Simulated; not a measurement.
The numbers below are computed, except where a source is named.
All-electron atom: Cf2+ in [Rn] 5f10. Code: a radial shooting solver on a logarithmic mesh with Libxc functionals. Model: Dirac Kohn-Sham, exchange-only PBE, spin-unpolarised, spherical densities, point nucleus; open shells are shared between the two j in proportion to 2j + 1.

Unscreened Slater integrals over Kohn-Sham orbitals (hartree). Large and small components are both included.

\begin{tabular}{lr}
integral & value \\ \hline
F0(5f7/2,5f7/2) & 0.75710 \\
F2(5f7/2,5f7/2) & 0.36746 \\
F4(5f7/2,5f7/2) & 0.23749 \\
F6(5f7/2,5f7/2) & 0.17356 \\
F0(5f7/2,5f5/2) & 0.77064 \\
F2(5f7/2,5f5/2) & 0.37482 \\
F4(5f7/2,5f5/2) & 0.24253 \\
G2(5f7/2,5f5/2) & 0.37423 \\
G4(5f7/2,5f5/2) & 0.24223 \\
G6(5f7/2,5f5/2) & 0.17714 \\
F0(5f7/2,6p3/2) & 0.59013 \\
F2(5f7/2,6p3/2) & 0.25327 \\
G2(5f7/2,6p3/2) & 0.16631 \\
G4(5f7/2,6p3/2) & 0.12149 \\
F0(5f7/2,6p1/2) & 0.66482 \\
G4(5f7/2,6p1/2) & 0.16718 \\
F0(5f5/2,5f5/2) & 0.78481 \\
F2(5f5/2,5f5/2) & 0.38290 \\
F4(5f5/2,5f5/2) & 0.24814 \\
F0(5f5/2,6p3/2) & 0.59612 \\
F2(5f5/2,6p3/2) & 0.25119 \\
G2(5f5/2,6p3/2) & 0.15892 \\
G4(5f5/2,6p3/2) & 0.11703 \\
F0(5f5/2,6p1/2) & 0.67335 \\
G2(5f5/2,6p1/2) & 0.22793 \\
F0(6p3/2,6p3/2) & 0.52033 \\
F2(6p3/2,6p3/2) & 0.28313 \\
F0(6p3/2,6p1/2) & 0.56085 \\
G2(6p3/2,6p1/2) & 0.28072 \\
F0(6p1/2,6p1/2) & 0.61711 \\
\end{tabular}

Run time: the run behind this needed 0.24 s on one thread (processor not recorded).
